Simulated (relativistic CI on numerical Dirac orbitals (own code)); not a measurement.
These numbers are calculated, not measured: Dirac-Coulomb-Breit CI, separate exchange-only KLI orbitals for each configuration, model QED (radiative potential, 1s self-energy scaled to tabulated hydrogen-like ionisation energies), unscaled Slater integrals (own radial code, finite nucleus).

The strongest absorption lines from the ground level of an ion, among the configurations computed and to levels below about 196 eV (vacuum wavelength in nm, gf): 7.3058 (1.6), 7.3928 (0.92), 7.4115 (0.21), 7.5157 (0.6), 7.6871 (0.38), 7.8882 (0.078), 8.0080 (0.3), 8.1556 (0.28).

Q: Which ion is it?
A. Cf23+
B. No27+
C. Rf29+
D. No25+

A: B. No27+ has 75 electrons and the ground level 5s2 5p6 5d7 4F_9/2; the strongest line goes to 5s2 5p6 5d6 5f 2I°_11/2. The pattern of lines fixes the number of electrons, and along that sequence the line energies rise steadily with the charge (about as its square where n changes within one kind of shell, about linearly where n is kept but much faster in heavy ions where fine structure, which grows about as Z⁴, sets the gap, and irregularly where shells cross), which fixes Z. Configurations outside the model, such as inner-shell arrays, can give stronger lines. At this charge energies of transitions that change n are usually good to better than 1 %, and those within a shell (Δn = 0) to a few per cent. Terms inside the open d or f shell come out 10 to 20 % too wide with unscaled integrals.

LS names give the leading component of a level, which can be under half, so a name can repeat, a term be missing and a line seem to break the LS rules.

Timing: the run behind this took 1.6 s (wall time) on one thread (processor not recorded).
